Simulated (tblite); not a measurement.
Al2Br6, singlet, geometry from GFN2-xTB (such geometries of metal compounds can be far from the true shape); tblite 0.6.0 with GFN1-xTB.

Here is a job for tblite.
```
$ tblite run mol.xyz --method gfn1 --charge 0 --spin 0 --spin-polarized --json tblite.json --no-restart

# file mol.xyz
8

Al     1.76634901    -0.01574211    -0.03442948
Al    -1.73190687    -0.00335535    -0.00237179
Br     0.02320804     1.74316267    -0.03587560
Br     2.71911860     0.00299262     1.99039417
Br     2.66412373    -0.04103957    -2.08418245
Br     0.01112647    -1.76187084     0.01362717
Br    -2.64733679     0.03533373     2.03921336
Br    -2.66715611    -0.03558761    -2.03533780
```

Output, abridged:

```
xTB calculator
 | screened Coulomb repulsion
 | Coulomb electrostatics
 |  * isotropic Klopman-Ohno-Mataga-Nishimoto electrostatics
 |  * onsite third-order electrostatics
 | DFT-D3(BJ) dispersion correction
 | Interactions (1)
 | [1] spin polarization

halogen bonding energy    0.0000000000000E+00 Eh
repulsion energy          7.9949199058229E-02 Eh
dispersion energy        -8.3129385921098E-03 Eh
interaction energy        0.0000000000000E+00 Eh
number of electrons       4.8000000000000E+01 e
integral cutoff           4.0000000000000E+01 bohr

------------------------------------------------------------
  cycle        total energy    energy error   density error
------------------------------------------------------------
      1     -26.26518961041  -2.6336826E+01   2.9098438E-01
      2     -26.31301398788  -4.7824377E-02   1.5175065E-01
      3     -26.31009622005   2.9177678E-03   7.1157944E-02
      4     -26.31671266459  -6.6164445E-03   6.9779682E-03
      5     -26.31722302743  -5.1036284E-04   7.0220925E-04
      6     -26.31722594950  -2.9220638E-06   7.1730550E-05
      7     -26.31722594470   4.8004303E-09   7.2308202E-05
      8     -26.31722597284  -2.8147301E-08   2.3624776E-05
      9     -26.31722597623  -3.3889727E-09   1.1879581E-07
------------------------------------------------------------

electronic energy        -2.6388862236700E+01 Eh
total energy             -2.6317225976233E+01 Eh

Post processing:
 | Mayer-Wiberg bond orders

[Info] JSON dump of results written to 'tblite.json'
```
